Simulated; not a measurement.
All-electron atom: Ta4+ in [Xe] 4f14 5d1.

Calculated with a radial shooting solver on a logarithmic mesh with Libxc functionals: Dirac Kohn-Sham, BLYP, spin-unpolarised, spherical densities, finite nucleus; open shells are shared between the two j in proportion to 2j + 1; Fermi nuclear charge, rms radius 5.3507 fm.

Energy parts (eV):
part                       energy
total                  -425083.47
kinetic                 477008.57
electron-nucleus      -1057091.66
Hartree                 163627.18
exchange-correlation     -8627.56

Orbitals (lengths in bohr, moments of r in powers of bohr):
| orbital | occ. | eigenvalue (eV) | <r^2> | small-component weight |
|---|---|---|---|---|
| 1s1/2 | 2 | -67303.56 | 0.0004788 | 7.56e-02 |
| 2s1/2 | 2 | -11591.65 | 0.007317 | 1.71e-02 |
| 2p1/2 | 2 | -11082.73 | 0.005232 | 1.72e-02 |
| 2p3/2 | 4 | -9812.178 | 0.006435 | 1.55e-02 |
| 3s1/2 | 2 | -2687.526 | 0.04787 | 5.61e-03 |
| 3p1/2 | 2 | -2460.769 | 0.04397 | 5.55e-03 |
| 3p3/2 | 4 | -2187.254 | 0.05060 | 5.09e-03 |
| 3d3/2 | 4 | -1803.396 | 0.03931 | 4.97e-03 |
| 3d5/2 | 6 | -1743.808 | 0.04114 | 4.84e-03 |
| 4s1/2 | 2 | -581.2025 | 0.2378 | 1.84e-03 |
| 4p1/2 | 2 | -487.6442 | 0.2458 | 1.75e-03 |
| 4p3/2 | 4 | -424.6370 | 0.2819 | 1.57e-03 |
| 4d3/2 | 4 | -270.6928 | 0.3096 | 1.38e-03 |
| 4d5/2 | 6 | -259.1198 | 0.3234 | 1.33e-03 |
| 4f5/2 | 6 | -67.7665 | 0.5007 | 9.16e-04 |
| 4f7/2 | 8 | -65.7749 | 0.5179 | 8.95e-04 |
| 5s1/2 | 2 | -114.5026 | 1.337 | 4.05e-04 |
| 5p1/2 | 2 | -86.9910 | 1.622 | 3.35e-04 |
| 5p3/2 | 4 | -77.8253 | 1.886 | 2.91e-04 |
| 5d3/2 | 0.4 | -41.6651 | 3.412 | 1.60e-04 |
| 5d5/2 | 0.6 | -40.7342 | 3.565 | 1.54e-04 |
| 6s1/2 | 0 | -37.0678 | 7.148 | 8.97e-05 |
| 6p1/2 | 0 | -30.1059 | 9.131 | 7.35e-05 |
| 6p3/2 | 0 | -28.3986 | 10.14 | 6.83e-05 |

The highest occupied level is 5d5/2 at -40.734 eV. The density falls to 0.001 e/bohr^3 at r = 3.08 bohr.

Run time: the calculation behind this took 0.19 s on one thread (processor not recorded).
